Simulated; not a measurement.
**Four-centre ligand exchange**

Start structure (SiNH7O4, singlet), relaxed at PBE0-D4/def2-TZVP:

```json
{"atom": "Si1", "x (Å)": "-0.2010", "y (Å)": "-0.1404", "z (Å)": "0.2076"}
{"atom": "O2", "x (Å)": "-0.9729", "y (Å)": "1.3185", "z (Å)": "-0.0472"}
{"atom": "O3", "x (Å)": "-0.4227", "y (Å)": "-1.3752", "z (Å)": "-0.8821"}
{"atom": "O4", "x (Å)": "-1.2550", "y (Å)": "-0.8119", "z (Å)": "1.3731"}
{"atom": "O5", "x (Å)": "1.2042", "y (Å)": "-0.0923", "z (Å)": "1.1087"}
{"atom": "H6", "x (Å)": "1.4464", "y (Å)": "1.4534", "z (Å)": "-0.9512"}
{"atom": "N7", "x (Å)": "1.0359", "y (Å)": "0.5764", "z (Å)": "-1.2477"}
{"atom": "H8", "x (Å)": "-1.8328", "y (Å)": "1.3449", "z (Å)": "0.3741"}
{"atom": "H9", "x (Å)": "-1.0319", "y (Å)": "-2.0292", "z (Å)": "-0.5333"}
{"atom": "H10", "x (Å)": "-1.3616", "y (Å)": "-0.3124", "z (Å)": "2.1826"}
{"atom": "H11", "x (Å)": "1.1117", "y (Å)": "-0.5629", "z (Å)": "1.9379"}
{"atom": "H12", "x (Å)": "0.5064", "y (Å)": "0.7257", "z (Å)": "-2.0977"}
{"atom": "H13", "x (Å)": "1.7733", "y (Å)": "-0.0946", "z (Å)": "-1.4248"}
```

The step: SiH₄O₄ ([OH][Si]([OH])([OH])[OH]) + NH₃ → SiNH₅O₃ ([NH2][Si]([OH])([OH])[OH]) + H₂O; bonds formed: O2–H6; dative contacts that become bonds: Si1–N7; bonds broken: Si1–O2, H6–N7. Computed with an electronic-structure code (basis: def2-TZVPP and def2-QZVPP); correlated methods freeze the cores. Extrapolation: Hartree–Fock as exp(−7.88 √X), correlation as X^−2.97. Energies below are by CCSD(T) at an estimated basis limit (MP2 extrapolated from triple and quadruple zeta, plus CCSD(T) − MP2 in triple zeta).

**Question.** What are the electronic barrier and the energy of the step, from the start structure to the end structure? (To be estimated.)

**Answer.** By the calculation: Barrier 141.7 kJ/mol; step energy 30.1 kJ/mol (uphill); reverse barrier, their difference, 111.6 kJ/mol. Barrier and step energy count from the start structure, the reverse barrier from the end structure.

The saddle point: One imaginary mode of 555i cm⁻¹.
| pair | start (Å) | saddle (Å) | end (Å) |
| --- | --- | --- | --- |
| Si1–N7 | 2.04 | 1.84 | 1.73 |
| O2–H6 | 2.59 | 1.40 | 0.98 |
| Si1–O2 | 1.67 | 2.22 | 3.04 |
| H6–N7 | 1.01 | 1.14 | 1.99 |

Zero-point energy (harmonic, PBE0-D4): ZPE is 261.4 kJ/mol at the start and 248.0 kJ/mol at the saddle, so the barrier goes from 141.7 to 128.2 kJ/mol.

The T1 diagnostic stays at or below 0.012.

Labels in which every atom is bracketed show which atoms are joined, not bond orders.

For scale, one of the runs: CCSD(T)/def2-TZVPP, 295 basis functions, launched by `dft run in.yaml --threads 8 --pin off --events-out ev --progress --plain --max-ram 19148MiB`. Hardware: 8 CPU threads of an Intel Xeon, shared host. Wall time 4.5 min; peak host memory 10 GiB.
